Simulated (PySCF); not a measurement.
## SiGeH6

The system: SiGeH6, a small molecule; neutral, singlet. The structure, one conformer, was relaxed in the gas phase by PBE0-D3(BJ)/def2-SVP. No frequency run checks that it is a minimum.

SMILES: [SiH3][GeH3]

```xyz
8

Si   -0.557    0.048   -1.043
Ge    0.597   -0.025    1.039
H     0.371   -0.313   -2.158
H    -1.697   -0.920   -1.031
H    -1.092    1.423   -1.283
H     1.060   -1.459    1.355
H    -0.321    0.449    2.180
H     1.837    0.888    1.005
```
Atom numbers follow the order of the file, from 1.

Shieldings: GIAO PBE0/pcSseg-2. Shifts are against computed references at the same level: H TMS (σ 31.24 ppm), Si TMS (σ 341.3 ppm). Core levels by delta-SCF with SCAN, pcX-2 on the ionised atom and pcseg-1 elsewhere, spin-free X2C (2p3/2 is the spin-free 2p value less a third of a first-order spin-orbit splitting); from the vacuum level, for chosen atoms.

Task: Give the NMR and core-level values of the distinct atoms.

Result: 
| atoms | bonded to | σ (ppm) | δ (ppm) | core level (eV) |
| --- | --- | --- | --- | --- |
| Si1 | 1 Ge + 3 H | 445.1 | -103.8 | 2p3/2 106.71 |
| Ge2 | 1 Si + 3 H | 1679.6 | - | - |
| H3 H4 H5 | 1 Si | 27.53 | 3.71 | - |
| H6 H7 H8 | 1 Ge | 27.67 | 3.57 | - |

Values are those of this one static structure, with the three H of a rotating XH3 group averaged; atoms that internal rotation interchanges would show their mean in an NMR spectrum.

Task: By CAM-B3LYP/def2-SVPD (TDDFT singlets, Tamm-Dancoff triplets, ionisation by delta-SCF), where does absorption start, and what does vertical ionisation take?

Result: The lowest singlet lies at 7.43 eV (f 0.098), the strongest of the first 6 at 7.87 eV (f 0.542), the lowest triplet at 6.73 eV; vertical ionisation takes 10.50 eV.

Shieldings and excitations lack spin-orbit coupling, which matters at and next to atoms heavier than Zn.

The 3 runs behind this took 18 s in all, one thread each of AMD EPYC 9R45 96-Core on a shared host, launched as `OMP_NUM_THREADS=1 python cluster_run.py task.json out`.
